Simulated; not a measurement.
`C=[C]([AlH2])[SnH3]` + `C#CC(O)Cl` → `C#C[CH](Cl)[SnH3]` + `C=[C](O)[AlH2]`  (formal exchange of groups at the Sn–C bond)

Computed with an electronic-structure code on PBE0-D4/def2-TZVP structures; ΔE is electronic, products minus reactants. CBS: MP2 limit from def2 TZ/QZ plus the TZ coupled-cluster correction, frozen cores. Elements past krypton have def2 core potentials. For Sn outer-core shells are correlated without core-valence functions, which leaves a few kJ/mol of doubt a bond. Each species was taken in one conformer, which may not be the lowest.

`C=[C]([AlH2])[SnH3]`:

Z-matrix (Å, degrees):
```
Sn
C 1 2.135
H 1 1.710 2 110.5
H 1 1.710 2 110.5 3 -119.8
H 1 1.712 2 108.2 3 120.1
Al 2 1.940 1 124.8 3 60.1
C 2 1.340 1 118.0 3 -119.9
H 6 1.589 2 117.6 1 -180.0
H 6 1.588 2 120.7 1 0.0
H 7 1.092 2 121.8 1 180.0
H 7 1.092 2 123.9 1 -0.0
```

`C#CC(O)Cl`:

```xyz
8

C    -0.133   -1.452   -1.205
C    -0.197   -0.586   -0.378
C    -0.230    0.452    0.637
O     1.012    0.819    1.093
Cl   -1.143    1.876   -0.043
H    -0.084   -2.219   -1.942
H    -0.815    0.144    1.502
H     1.590    0.965    0.336
```

`C#C[CH](Cl)[SnH3]`:

```xyz
10

C     1.389    1.635   -1.181
C     1.041    0.571   -0.744
C     0.564   -0.668   -0.206
Cl    1.697   -1.357    1.010
Sn   -1.377   -0.381    0.753
H     1.708    2.571   -1.574
H     0.464   -1.422   -0.987
H    -1.140    0.732    2.015
H    -1.887   -1.899    1.336
H    -2.459    0.218   -0.421
```

`C=[C](O)[AlH2]`:

Z-matrix (Å, degrees):
```
C
C 1 1.339
H 1 1.087 2 122.3
H 1 1.083 2 119.9 3 -180.0
O 2 1.369 1 118.2 3 -0.0
Al 2 1.950 1 117.1 3 -180.0
H 5 0.960 2 109.6 1 -180.0
H 6 1.591 2 118.1 1 180.0
H 6 1.582 2 118.8 1 -0.0
```

```
              species  CCSD(T)/CBS(def2) energy (Eh)
`C=[C]([AlH2])[SnH3]`                     -536.28958
          `C#CC(O)Cl`                     -650.83158
  `C#C[CH](Cl)[SnH3]`                     -790.86885
     `C=[C](O)[AlH2]`                     -396.25335
```

Question: Work out ΔE.

Answer: ΔE = (-790.86885) + (-396.25335) − (-536.28958) − (-650.83158) = -0.00104 Eh = -0.03 eV.

Largest T1 diagnostic among the species: 0.013.

From PBE to PBE0 (25 % exact exchange), in def2-TZVPP and without D4, ΔE moves by +0.03 eV.

Wall times of runs on species here (8 to 11 atoms): PBE0-D4/def2-TZVPP single point (4 runs), 2.2 to 3.2 s each on 2 to 4 threads; PBE0-D4/def2-TZVP relaxation (4 runs), 19 to 52 s each on 2 to 4 threads; CCSD(T)/def2-TZVPP single point (4 runs), 60 s to 3.1 min each on 2 to 4 threads; PBE0-D4/def2-TZVP vibrational analysis (2 runs), 1.8 to 2.2 min each on 2 threads. They ran on Arm Neoverse V2 or Intel Xeon Platinum 8488C. The hosts were shared, so the times are rough. The program was a development build.
